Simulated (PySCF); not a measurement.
Work out the structure from these simulated measurements.

Formula: C6H12O3.

| Item | Value |
| --- | --- |
| 13C NMR | chemical shifts (computed TMS as zero) by class: 162.1 (1 C), 71.7 (1 C), 65.6 (1 C), 24.4 (2 C), 16.6 (1 C) ppm [GIAO PBE0/pcSseg-1] |
| Rotational structure | rotational constants A, B, C: 3.942, 0.773, 0.745 GHz [GFN2-xTB] |
| 1H NMR | chemical shifts (computed TMS as zero) by class: 5.43 (1 H), 4.37 (2 H), 1.27 (3 H), 1.27 (6 H) ppm [GIAO PBE0/pcSseg-1] |
| Dipole | 0.42 D [PBE0/pcSseg-1] |
| NMR, other nuclei | isotropic shieldings of nuclei other than C and H, by class: 45 (1 O), 142 (1 O), 164 (1 O) ppm [GIAO PBE0/pcSseg-1] |

The electronic properties come from PySCF, for the isolated species, density fitting. Levels stand in brackets. One conformer (not necessarily the lowest) at the GFN2-xTB geometry, without solvent, vibrations or thermal averaging. GFN2-xTB frequencies show an imaginary mode (23i cm⁻¹), so this geometry is no minimum at that level. NMR classes are plain means over equivalent atoms (diastereotopic ones count apart unless rotation or inversion swaps them), as if these changed places fast.

**Question.** Propose a structure and show how it fits.

**Answer.** Numbering: `[CH3:1][CH2:2][O:3][C:4](=[O:5])[O:6][CH:7]([CH3:8])[CH3:9]`. Its formula, C6H12O3, gives 1 degree of unsaturation: 0 rings and 1 π bond in the structure found. 6 carbons fall into 5 classes; from least to most shielded: carbonate carbon [C4] (162.1 ppm), sp3 carbon bound to oxygen [C7] (71.7 ppm), sp3 carbon bound to oxygen [C2] (65.6 ppm), methyl carbon [C8/C9] (24.4 ppm, 2 C), methyl carbon [C1] (16.6 ppm). Hydrogen classes from least to most shielded: 1 H on an sp3 carbon bound to oxygen, C7 (5.43 ppm), 2 H on an sp3 carbon bound to oxygen, C2 (4.37 ppm, a mean of values up to 0.8 ppm apart in this geometry), 3 H on a methyl carbon, C1 (1.27 ppm, a mean of values up to 0.9 ppm apart in this geometry), 6 H on 2 methyl carbons, C8/C9 (1.27 ppm). The other shieldings belong to: 45 ppm, carbonate carbonyl oxygen [O5]; 142 ppm, oxygen singly bound to a carbonyl carbon [O6]; 164 ppm, oxygen singly bound to a carbonyl carbon [O3]. The optimised geometry has point group C1 and is an asymmetric top. Structure: `C(OC(OC(C)C)=O)C`. Computed isomers that give other values at the same levels: `CC(C)C1OCOCO1` (13C chemical shifts (computed TMS as zero) by class: 108.0 (1 C), 96.3 (2 C), 37.7 (1 C), 17.6 (2 C) ppm); `CCOC(=O)CCOC` (13C chemical shifts (computed TMS as zero) by class: 178.7 (1 C), 74.2 (1 C), 63.2 (1 C), 58.0 (1 C), 37.8 (1 C), 16.8 (1 C) ppm); `CCCOC(=O)[C@H](C)O` (13C chemical shifts (computed TMS as zero) by class: 186.2 (1 C), 71.0 (1 C), 70.6 (1 C), 25.8 (1 C), 25.7 (1 C), 11.2 (1 C) ppm). The assignments are read from this structure; whether some other isomer fits the data as well wasn't checked.

Conformer computed: `[CH3:1][CH2:2][O:3][C:4](=[O:5])[O:6][CH:7]([CH3:8])[CH3:9]`: C1–C2–O3–C4 83°, C2–O3–C4–O5 3°, O3–C4–O6–C7 -179°, C4–O6–C7–C8 -128°.

Timing: 4 timed runs behind this (PBE0/pcSseg-1 NMR shielding; inputs of 21 atoms) took 48 s to 2.1 min of wall time each, on one thread of Arm Neoverse V1 (where recorded). Some hosts were shared with other jobs, which can slow a run.
